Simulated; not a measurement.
# CCl3NOTi: where a starting geometry ends

The starting geometry of this gas-phase triplet was optimised with GFN2-xTB.

```tsv
atom	x (Å)	y (Å)	z (Å)
C	0.6777	-1.3924	0.7896
Cl	-0.1437	2.0762	-1.8974
Cl	-0.7030	1.7251	1.4216
Cl	-1.2980	-0.3707	-1.6685
N	0.0253	-2.1834	1.3169
O	1.3841	-0.5437	0.1967
Ti	0.1189	0.6209	-0.2045
```

Task: Predict what becomes of its bonds when it is optimised with PBE0-D4/def2-SVP.

Result: A bond breaks, giving a structure given below by its coordinates. Contacts that open: C1–Ti7 (2.31 → 3.08 Å).

The energy falls by 0.89 eV over 16 steps:

| step | E − E(last) (eV) |
| --- | --- |
| 1 | 0.891 |
| 3 | 0.315 |
| 4 | 0.270 |
| 6 | 0.153 |
| 8 | 0.093 |
| 9 | 0.046 |
| 11 | 0.004 |
| 13 | 0.001 |
| 14 | 0.000 |
| 16 | 0.000 |

Final geometry (Å):

```xyz
7

C     0.9114   -1.7924    0.9242
Cl    0.6160    1.5581   -2.0616
Cl   -1.0974    2.4266    1.2544
Cl   -1.7568    0.4141   -1.9397
N     1.4094   -2.8066    1.2024
O     0.3702   -0.6901    0.6265
Ti   -0.3915    0.8223   -0.0518
```

No frequencies were run, so the end isn't proven a minimum. Open shells are spin-unrestricted. The triplet needn't be the ground state. Run with an electronic-structure code, 4.9 min on 2 threads of Arm Neoverse V1 (shared host).
